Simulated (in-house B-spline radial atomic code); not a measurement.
Radial electron density of Db VI (Db5+), [Xe] 4f14 5d10 5f14 6s2 6p5 7g1. Computed with a B-spline radial code for spherical atoms: Dirac-Hartree-Fock, average of configuration, Fermi nucleus of rms radius 5.95995 fm.

Columns: r (bohr), 4πr²n(r) (electrons per bohr), bar.

```
 0.00019    5.773 #
0.000247    8.435 ##
0.000319       12 ###
0.000414    16.91 ####
0.000536    23.46 #####
0.000694    32.11 #######
0.000899    43.37 #########
 0.00116    57.43 ############
 0.00151    75.33 ################
 0.00195    95.81 ####################
 0.00253    118.9 #########################
 0.00327    141.9 ##############################
 0.00424    162.3 ##################################
 0.00549    175.6 #####################################
 0.00711    178.3 #####################################
 0.00921    170.4 ####################################
  0.0119    157.9 #################################
  0.0155    152.5 ################################
    0.02    165.4 ###################################
  0.0259    192.4 ########################################
  0.0336    209.7 ############################################
  0.0435    196.6 #########################################
  0.0563    173.5 ####################################
  0.0729    183.2 ######################################
  0.0944    209.7 ############################################
   0.122    187.5 #######################################
   0.158    143.4 ##############################
   0.205    152.9 ################################
   0.266    151.9 ################################
   0.344    93.46 ####################
   0.445    60.71 #############
   0.577     60.7 #############
   0.747    47.34 ##########
   0.968     28.6 ######
    1.25    15.19 ###
    1.62    5.886 #
     2.1    1.361 
    2.72   0.2059 
    3.53  0.03999 
    4.57 0.003756 
    5.91  0.07863 
    7.66  0.01095 
    9.92  0.09549 
    12.8   0.1307 
    16.6  0.01671 
    21.5 0.0002223 
    27.9 1.857e-07 
    36.1 6.993e-12
```

On this grid the curve has 6 maxima, near 0.00711, 0.0336, 0.0944, 0.205, 5.91, 12.8 bohr.

The 6p3/2 radial function P(r) = rR(r), positive near the nucleus, with its small component Q(r) (sign convention: Q ≈ (P' + κP/r)/2c):

```csv
r (bohr),P,Q
0.000694,0.001163,-0.0002323
0.00116,0.002929,-0.0005864
0.00195,0.007325,-0.001472
0.00327,0.01771,-0.003582
0.00549,0.04079,-0.008356
0.00921,0.08596,-0.01808
0.0155,0.155,-0.03456
0.0259,0.2022,-0.05233
0.0435,0.09923,-0.05039
0.0729,-0.1936,-0.006878
0.122,-0.1818,0.03297
0.205,0.3465,-0.001796
0.344,-0.08102,-0.01838
0.577,-0.4658,0.014
0.968,0.7315,0.002006
1.62,0.8547,-0.006659
2.72,0.1725,-0.001594
4.57,0.003892,-3.78e-05
```

The calculation behind this took 1.9 s on one thread (processor not recorded).
